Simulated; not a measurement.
Question: Valence configurations of neutral astatine. Calculated with a radial shooting solver on a logarithmic mesh with Libxc functionals: Dirac Kohn-Sham, PBEsol, spin-unpolarised, spherical densities, finite nucleus; open shells are shared between the two j in proportion to 2j + 1; Fermi nuclear charge, rms radius 5.5391 fm. Order these by energy: [Xe] 4f14 5d10 6s1 6p6; [Xe] 4f13 5d10 6s2 6p6; [Xe] 4f14 5d9.5 6s1.5 6p6; [Hg] 6p5.

Answer: From the lowest, in eV above it: [Hg] 6p5 0.000; [Xe] 4f14 5d10 6s1 6p6 12.517; [Xe] 4f14 5d9.5 6s1.5 6p6 23.101; [Xe] 4f13 5d10 6s2 6p6 196.80. NIST lists [Hg] 6p5 as the ground configuration; this level of theory agrees among the configurations tried. The energies are those of spherical spin-averaged densities, not of single terms.

Time and hardware: 4 timed runs behind this took 0.22 s of wall time each, on one thread (processor not recorded).
